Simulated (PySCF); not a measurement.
Someone meant to run CCSD/3-21G (PySCF) on C2H4N (SMILES [CH-]1CN1), charge -1, singlet, at a GFN2-xTB geometry.

Here is a job for PySCF.
```python
from pyscf import gto, scf, cc

mol = gto.Mole()
mol.atom = '''
C 
N  1 1.504472
C  2 1.455860 1 60.319244
H  2 1.033440 3 110.251871 1 108.366257
H  3 1.099394 2 113.689177 4 -139.427262
H  1 1.154272 3 107.589625 5 155.556397
H  3 1.112719 5 110.204602 2 -133.916988
'''
mol.basis = '3-21g'
mol.charge = -1
mol.spin = 2
mol.verbose = 3
mol.build()

mf = scf.UHF(mol)
mf.kernel()

mycc = cc.CCSD(mf)
mycc.kernel()
print('E(CCSD) = %.10f' % mycc.e_tot)
mf.analyze()
```

It wrote (shortened):

```
converged SCF energy = -131.400093901981  <S^2> = 2.0173432  2S+1 = 3.0115399
E(UCCSD) = -131.7209950677932  E_corr = -0.3209011658124689
E(CCSD) = -131.7209950678
**** MO energy ****
                             alpha | beta                alpha | beta
MO #1   energy= -15.2272962106549  | -15.2191746092612  occ= 1 | 1
MO #2   energy= -10.9848960559294  | -10.9678967659442  occ= 1 | 1
MO #3   energy= -10.9681769419277  | -10.9543582140654  occ= 1 | 1
MO #4   energy= -1.02511646377259  | -0.998871113999139 occ= 1 | 1
MO #5   energy= -0.649141591219758 | -0.619421014090938 occ= 1 | 1
MO #6   energy= -0.58900321276817  | -0.527174555254949 occ= 1 | 1
MO #7   energy= -0.466804616498183 | -0.41800342578292  occ= 1 | 1
MO #8   energy= -0.367479565534084 | -0.321357197915198 occ= 1 | 1
MO #9   energy= -0.255832180730108 | -0.215197731772869 occ= 1 | 1
MO #10  energy= -0.236396693813425 | -0.203920705778782 occ= 1 | 1
MO #11  energy= -0.200434553948723 | -0.137788254360776 occ= 1 | 1
MO #12  energy= -0.13490364282043  | 0.35058360341059   occ= 1 | 0
MO #13  energy= 0.197745350954395  | 0.498045711724213  occ= 1 | 0
MO #14  energy= 0.494856586228321  | 0.527968206098671  occ= 0 | 0
MO #15  energy= 0.511444650180247  | 0.578250565939435  occ= 0 | 0
MO #16  energy= 0.546352251853905  | 0.583734982242173  occ= 0 | 0
MO #17  energy= 0.564021795658152  | 0.608614634043374  occ= 0 | 0
MO #18  energy= 0.640802613224003  | 0.691953106519744  occ= 0 | 0
MO #19  energy= 0.696106981166513  | 0.740117930110363  occ= 0 | 0
MO #20  energy= 1.14494495334501   | 1.17224059282318   occ= 0 | 0
MO #21  energy= 1.17465720436986   | 1.23030039459681   occ= 0 | 0

To work with the spin densities directly, `use mulliken_meta_spin()` only printing them here.

 ** Mulliken spin pop alpha/beta on meta-lowdin orthogonal AOs **
 ** Mulliken Spin Density (per atom)  **
spin density of  0 C =      1.14788
spin density of  1 N =      0.10368
spin density of  2 C =      0.02306
spin density of  3 H =      0.34075
spin density of  4 H =     -0.00186
spin density of  5 H =      0.25630
spin density of  6 H =      0.13019
 ** Mulliken pop alpha/beta on meta-lowdin orthogonal AOs **
 ** Mulliken atomic charges   ( Nelec_alpha | Nelec_beta ) **
charge of  0C =     -0.16644  (     3.65716      2.50928 )
charge of  1N =     -0.47652  (     3.79010      3.68642 )
charge of  2C =     -0.14206  (     3.08256      3.05950 )
charge of  3H =     -0.07644  (     0.70859      0.36785 )
charge of  4H =      0.03818  (     0.47998      0.48184 )
charge of  5H =     -0.12971  (     0.69301      0.43671 )
charge of  6H =     -0.04701  (     0.58860      0.45841 )

WARN: System has nonzero charge -1; the dipole moment is origin-dependent.
Location of origin: [0. 0. 0.]

Dipole moment(X, Y, Z, Debye): -4.52450, -1.68443, -0.62545
```

### Question
Find the mistake and give the fix.

### Answer
The spin was typed as 2, another state of the same parity. The run ends without an error, but with the wrong result: -131.72100 Eh against -131.87888 Eh for the correct input (99.1 kcal/mol). Signs: electrons (alpha, beta) 13, 11 in place of 12, 12; <S^2> 2.02 in place of 0.00. Mend: spin=0.
```diff
 mol.charge = -1
-mol.spin = 2
+mol.spin = 0
 mol.build()
-mf = scf.UHF(mol)
+mf = scf.RHF(mol)
 mf.kernel()
```
